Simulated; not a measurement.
Isolated molecules relaxed with PBE0-D4/def2-TZVP; ΔE leaves out vibrations. CBS: MP2 limit from def2 TZ/QZ plus the TZ coupled-cluster correction, frozen cores. This one scheme is used for every species. DFT in def2-TZVPP. B3LYP here is the variant with VWN-RPA as its local correlation; programs differ in this. For Ge outer-core shells are correlated without core-valence functions, which leaves a few kJ/mol of doubt a bond. Scalar relativity is left out up to krypton. Each species was taken in one conformer, which may not be the lowest.

Consider the formal exchange of groups at a B–N bond: `CN[BH][GeH3]` + ethane → `CC[BH][GeH3]` + CH₃NH₂.

`CN[BH][GeH3]`:

Cartesian coordinates in Å:
```
C -0.866 -1.328 0.729
N -1.257 -0.136 0.012
B -0.465 0.861 -0.528
Ge 1.598 0.918 -0.451
H 0.219 -1.366 0.812
H -1.289 -1.339 1.738
H -1.202 -2.230 0.209
H -2.257 -0.047 -0.092
H -1.034 1.760 -1.082
H 2.188 0.973 -1.875
H 2.075 2.198 0.264
H 2.289 -0.265 0.264
```

`CC`:

```xyz
8

C     0.280    0.353   -0.611
C    -0.280   -0.353    0.611
H     1.352    0.539   -0.509
H     0.135   -0.242   -1.516
H    -0.207    1.318   -0.772
H    -1.352   -0.539    0.509
H    -0.135    0.242    1.516
H     0.207   -1.318    0.772
```

`CC[BH][GeH3]`:

Z-matrix (Å, degrees):
```
C
C 1 1.522
H 1 1.093 2 111.3
H 1 1.093 2 112.0 3 120.4
H 1 1.093 2 111.1 3 -119.4
B 2 1.551 1 119.7 3 55.5
H 2 1.107 1 110.4 3 -62.8
H 2 1.099 1 111.4 3 -175.7
Ge 6 2.070 2 123.2 1 -9.2
H 6 1.199 2 117.9 1 172.9
H 9 1.544 6 111.0 2 -55.1
H 9 1.539 6 114.2 2 -176.6
H 9 1.544 6 110.5 2 62.3
```

CH₃NH₂:

Z-matrix (Å, degrees):
```
C
N 1 1.453
H 1 1.092 2 109.4
H 1 1.100 2 115.4 3 -121.6
H 1 1.092 2 109.4 3 116.8
H 2 1.012 1 110.6 3 62.6
H 2 1.012 1 110.6 3 -179.3
```

| level | ΔE (kJ/mol) |
| --- | --- |
| B3LYP | 164.7 |
| MP2/def2-TZVPP | 163.5 |

Task: What does CCSD(T)/CBS give? (Estimate.)

Result: The calculation gave: +159.2 kJ/mol. The listed levels differ from it by 5.5, 4.3 kJ/mol.

Largest T1 diagnostic among the species: 0.013.

In def2-TZVPP, CCSD(T) changes the Hartree–Fock value by +7.6 kJ/mol (the triples alone add +2.4 kJ/mol) and MP2 changes it by +9.8 kJ/mol.

CCSD(T)/CBS has its own doubt, a few kJ/mol and more with outer-core shells, so smaller differences from it don't rank the levels.

Wall-clock times of runs on species here (7 to 13 atoms): PBE0-D4/def2-TZVPP single point (4 runs), 0.65 to 4.2 s each on 2 to 4 threads; PBE0-D4/def2-TZVP relaxation (4 runs), 2.7 s to 2.6 min each on 2 to 4 threads; PBE0-D4/def2-TZVP vibrational analysis (2 runs), 20 to 25 s each on 2 threads; CCSD(T)/def2-TZVPP single point (4 runs), 6 s to 4.3 min each on 2 to 4 threads. They ran on Arm Neoverse V1 or Intel Xeon Platinum 8259CL (where recorded). Some hosts were shared with other jobs. The program was a development build.
